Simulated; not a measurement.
A set of 12 reactions (substitution), with CCSD(T)/CBS values in kJ/mol:

```tsv
reaction	ΔE
`CC(C)[O][Cd][O]C(C)C` + `[OH][Sn][Cl]` → `CC(C)[O][Sn][Cl]` + `CC(C)[O][Cd][OH]`	-6.1
`N#Cc1cccnc1` + `C[SeH]` → `C[Se]C#N` + `c1ccncc1`	15.0
`CSC(C)F` + `OCO` → `CC(F)OCO` + CH₃SH	-3.0
`NCC(F)F` + `OCF` → `NCOCF` + `FCF`	39.8
`C#CN(C)CN` + H–F → `NCF` + `C#CNC`	15.3
`CCCC(C)(C)C` + `OB([SiH3])Cl` → `COB([SiH3])Cl` + `CCC(C)(C)C`	51.4
`C=CC(C)(F)S` + H₂S → `CC(F)(S)S` + `C=C`	39.1
`OC[SiH](S)Cl` + `BN` → `BNCO` + `S[SiH2]Cl`	29.1
`CC(C)(C)[CH2][AlH][Cl]` + `[NH2][InH2]` → `CC(C)(C)[NH][InH2]` + `[CH3][AlH][Cl]`	5.9
`COC(C)(C)C` + `CC(C)(C)O` → `CC(C)(C)OC(C)(C)C` + CH₃OH	29.5
`C[SiH]1SS1` + `[OH][Hf]([Cl])([Cl])[Cl]` → `C[O][Hf]([Cl])([Cl])[Cl]` + `[SiH2]1SS1`	96.2
`C[CH2][AlH][Br]` + `CN[SiH](O)O` → `CN(C)[SiH](O)O` + `[CH3][AlH][Br]`	12.6
```

Computed with an electronic-structure code on PBE0-D4/def2-TZVP structures; ΔE is electronic, products minus reactants. CCSD(T)/CBS adds triple-zeta CCSD(T) − MP2 to the extrapolated MP2 energy (def2 sets, frozen cores). This one scheme is used for every species. Functionals use def2-TZVPP. B3LYP here is the variant with VWN-RPA as its local correlation; programs differ in this. Elements past krypton have def2 core potentials. For Br, Cd, Hf, In, Se, Sn outer-core shells are correlated without core-valence functions, which leaves a few kJ/mol of doubt a bond. Scalar relativity is left out up to krypton. One conformer a species, not always the lowest.

Give the mean, mean absolute and largest difference (level minus CCSD(T)/CBS, kJ/mol) for: PBE0-D4, ωB97X-V, ωB97M-V, B2PLYP, PBE, r2SCAN, PBE0, B3LYP, HF/def2-TZVPP, MP2/def2-TZVPP, SCS-MP2/def2-TZVPP, CCSD/def2-TZVPP, SCS-MP2/def2-QZVPP, HF/CBS(def2). (Estimate.)

The program gave:
```
             level  mean  mean absolute  largest
           PBE0-D4   0.1            2.7     -9.7
           ωB97X-V  -2.2            4.2    -15.3
           ωB97M-V  -0.5            3.0    -13.0
            B2PLYP  -3.1            4.7    -16.3
               PBE  -2.3            5.4    -21.3
            r2SCAN  -0.8            4.4    -17.4
              PBE0  -0.6            4.4    -17.2
             B3LYP  -4.8            7.6    -29.0
     HF/def2-TZVPP  -5.5           10.9    -32.4
    MP2/def2-TZVPP   1.2            2.5      8.5
SCS-MP2/def2-TZVPP  -1.7            2.7     -7.2
   CCSD/def2-TZVPP  -1.4            3.6     -8.4
SCS-MP2/def2-QZVPP  -0.9            1.4     -3.7
      HF/CBS(def2)  -5.6           10.9    -32.1
```

The largest T1 diagnostic in the set is 0.017, for `[OH][Sn][Cl]` (customary mark 0.02).

CCSD(T)/CBS is a level of theory with its own doubt, and the functionals carry their triple-zeta basis error, so these figures describe this set and don't rank the functionals.

Wall-clock times of runs on species here (2 to 27 atoms): PBE0-D4/def2-TZVPP single point (48 runs), 0.15 to 14 s each on 2 to 5 threads, plus one NVIDIA H100 GPU for 13 of the runs; wB97M-V/def2-TZVPP single point (48 runs), 0.55 to 46 s each on 2 to 5 threads, plus one NVIDIA H100 GPU for 13 of the runs; CCSD(T)/def2-QZVPP single point (11 runs), 0.75 s to 5.6 min each on 2 to 4 threads, plus one NVIDIA H100 GPU for 3 of the runs; PBE0-D4/def2-TZVP vibrational analysis (26 runs), 1.2 s to 4.3 min each on 2 to 4 threads, plus one NVIDIA H100 GPU for 2 of the runs. They ran on various AMD EPYC, Arm Neoverse and Intel Xeon processors (where recorded). Some hosts and some GPUs were shared, and the program was a development build.
